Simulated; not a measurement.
`C=C[SiH](Cl)S[SiH2]Cl` + `[F][GaH][Cl]` → `Cl[SiH2]S[SiH](Cl)Cl` + `C=[CH][GaH][F]`  (redistribution)

Program: an electronic-structure code. Geometries: PBE0-D4/def2-TZVP. ΔE: electronic, gas phase. CCSD(T)/CBS is the MP2 limit (def2-TZVPP, def2-QZVPP) plus CCSD(T) − MP2 in def2-TZVPP, frozen cores. DFT in def2-TZVPP. B3LYP here is the variant with VWN-RPA as its local correlation; programs differ in this. For Ga outer-core shells are correlated without core-valence functions, which leaves a few kJ/mol of doubt a bond. Scalar relativity is left out up to krypton. Each species was taken in one conformer, which may not be the lowest.

```json
{"level": "PBE-D4", "ΔE (kcal/mol)": "8.7", "difference from CCSD(T)/CBS": "0.3"}
{"level": "r2SCAN-D4", "ΔE (kcal/mol)": "9.7", "difference from CCSD(T)/CBS": "1.3"}
{"level": "PBE0-D4", "ΔE (kcal/mol)": "9.5", "difference from CCSD(T)/CBS": "1.1"}
{"level": "B3LYP-D4", "ΔE (kcal/mol)": "9.1", "difference from CCSD(T)/CBS": "0.7"}
{"level": "ωB97X-V", "ΔE (kcal/mol)": "9.5", "difference from CCSD(T)/CBS": "1.1"}
{"level": "ωB97M-V", "ΔE (kcal/mol)": "9.1", "difference from CCSD(T)/CBS": "0.7"}
{"level": "B2PLYP", "ΔE (kcal/mol)": "8.8", "difference from CCSD(T)/CBS": "0.4"}
{"level": "PBE", "ΔE (kcal/mol)": "8.1", "difference from CCSD(T)/CBS": "-0.3"}
{"level": "r2SCAN", "ΔE (kcal/mol)": "9.4", "difference from CCSD(T)/CBS": "1.0"}
{"level": "PBE0", "ΔE (kcal/mol)": "8.9", "difference from CCSD(T)/CBS": "0.5"}
{"level": "B3LYP", "ΔE (kcal/mol)": "8.2", "difference from CCSD(T)/CBS": "-0.2"}
{"level": "HF/def2-TZVPP", "ΔE (kcal/mol)": "10.8", "difference from CCSD(T)/CBS": "2.4"}
{"level": "MP2/def2-TZVPP", "ΔE (kcal/mol)": "9.2", "difference from CCSD(T)/CBS": "0.8"}
{"level": "SCS-MP2/def2-TZVPP", "ΔE (kcal/mol)": "9.3", "difference from CCSD(T)/CBS": "0.9"}
{"level": "CCSD/def2-TZVPP", "ΔE (kcal/mol)": "9.5", "difference from CCSD(T)/CBS": "1.1"}
{"level": "CCSD(T)/def2-TZVPP", "ΔE (kcal/mol)": "9.5", "difference from CCSD(T)/CBS": "1.1"}
{"level": "HF/def2-QZVPP", "ΔE (kcal/mol)": "10.9", "difference from CCSD(T)/CBS": "2.5"}
{"level": "MP2/def2-QZVPP", "ΔE (kcal/mol)": "8.6", "difference from CCSD(T)/CBS": "0.2"}
{"level": "SCS-MP2/def2-QZVPP", "ΔE (kcal/mol)": "8.8", "difference from CCSD(T)/CBS": "0.4"}
{"level": "HF/CBS(def2)", "ΔE (kcal/mol)": "10.9", "difference from CCSD(T)/CBS": "2.5"}
{"level": "MP2/CBS(def2)", "ΔE (kcal/mol)": "8.1", "difference from CCSD(T)/CBS": "-0.3"}
{"level": "CCSD/CBS(def2)", "ΔE (kcal/mol)": "8.4", "difference from CCSD(T)/CBS": "0.0"}
{"level": "CCSD(T)/CBS", "ΔE (kcal/mol)": "8.4", "difference from CCSD(T)/CBS": "0"}
```

Largest T1 diagnostic among the species: 0.014.

From PBE to PBE0 (25 % exact exchange), in def2-TZVPP and without D4, ΔE moves by +0.8 kcal/mol. In def2-TZVPP, CCSD(T) changes the Hartree–Fock value by −1.3 kcal/mol (the triples alone add +0.0 kcal/mol) and MP2 changes it by −1.6 kcal/mol. The D4 term adds +0.9 kcal/mol with B3LYP and +0.6 kcal/mol with PBE0; it sums over pairs of atoms, weighted by their polarisabilities, and B3LYP, whose exchange is more repulsive, gets the larger term.

CCSD(T)/CBS has its own doubt, a few kJ/mol and more with outer-core shells, so smaller differences from it don't rank the levels.

Wall-clock times of runs on species here (4 to 13 atoms): PBE0-D4/def2-TZVPP single point (4 runs), 1.6 to 8.5 s each on 2 to 4 threads, plus one NVIDIA H100 GPU for 2 of the runs; B3LYP-D4/def2-TZVPP single point (4 runs), 2.3 to 9 s each on 2 to 4 threads, plus one NVIDIA H100 GPU for 2 of the runs; wB97X-V/def2-TZVPP single point (4 runs), 4.2 to 11 s each on 2 to 4 threads, plus one NVIDIA H100 GPU for 2 of the runs; wB97M-V/def2-TZVPP single point (4 runs), 3.7 to 14 s each on 2 to 4 threads, plus one NVIDIA H100 GPU for 2 of the runs; CCSD(T)/def2-TZVPP single point (4 runs), 10 to 53 s each on 2 to 4 threads, plus one NVIDIA H100 GPU for 2 of the runs; PBE0-D4/def2-TZVP vibrational analysis (2 runs), 40 to 62 s each on 2 to 4 threads. The processor was AMD EPYC 7R13 (where recorded). Some hosts and some GPUs were shared, so the times are rough. The program was a development build.
